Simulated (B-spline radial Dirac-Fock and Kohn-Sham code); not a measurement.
Bh⁴⁺ 6p3/2: cross section and angular parameters

System: Bh⁴⁺ in the configuration [Rn] 5f14 6d3 (predicted ground configuration); threshold 85.74 eV (orbital energy of the model). These are calculated numbers from a radial finite-basis atomic code; the model is Dirac-Hartree-Slater photoionisation with a Latter tail; cross sections with all multipoles, angular parameters from the dipole term and its interference with E2.

For linearly polarised light dσ/dΩ = σ/(4π) [1 + β P₂(cos θ) + (δ + γ cos²θ) sin θ cos φ], with θ from the polarisation vector and φ the angle between the beam and the projection of the electron momentum on the plane normal to the polarisation.

| hν (eV) | σ (kb) | β | γ | δ |
| --- | --- | --- | --- | --- |
| 97.5 | 589 | 1.299 | 0.279 | -0.013 |
| 100 | 540 | 1.228 | 0.306 | -0.017 |
| 118 | 361 | 0.762 | 0.351 | -0.028 |
| 183 | 148 | -0.275 | 0.115 | -0.002 |
| 210 | 119 | -0.405 | 0.027 | 0.013 |
| 216 | 114 | -0.420 | 0.012 | 0.016 |
| 317 | 69.7 | -0.357 | -0.082 | 0.048 |
| 444 | 46.2 | -0.080 | -0.018 | 0.059 |
| 510 | 38.7 | 0.053 | 0.035 | 0.058 |
| 600 | 31.4 | 0.213 | 0.106 | 0.054 |
| 623 | 30.0 | 0.249 | 0.123 | 0.053 |
| 800 | 21.8 | 0.478 | 0.229 | 0.042 |
| 850 | 20.1 | 0.532 | 0.253 | 0.039 |
| 1000 | 16.1 | 0.668 | 0.310 | 0.030 |
| 1040 | ? | ? | ? | ? |
| 1320 | 10.8 | 0.878 | 0.371 | 0.014 |
| 1486.9 | 9.06 | 0.959 | 0.379 | 0.008 |
| 2000 | 5.71 | 1.140 | 0.353 | -0.005 |
| 2810 | 3.25 | 1.315 | 0.248 | -0.013 |
| 2984.4 | 2.93 | 1.342 | 0.223 | -0.013 |
| 3950 | 1.80 | 1.458 | 0.104 | -0.011 |
| 4010 | 1.75 | 1.463 | 0.097 | -0.011 |
| 4320 | 1.53 | 1.491 | 0.067 | -0.010 |
| 4920 | 1.20 | 1.535 | 0.020 | -0.006 |
| 5630 | 0.933 | 1.577 | -0.018 | -0.001 |
| 6000 | 0.825 | 1.595 | -0.031 | 0.001 |
| 8660 | 0.396 | 1.686 | -0.012 | 0.019 |
| 9251.7 | 0.345 | 1.699 | 0.011 | 0.023 |
| 9770 | 0.308 | 1.710 | 0.035 | 0.025 |
| 12800 | 0.173 | 1.753 | 0.229 | 0.039 |

Q: Give the values at 1040 eV.

A: σ = 15.2 kb, β = 0.699, γ = 0.322, δ = 0.028.
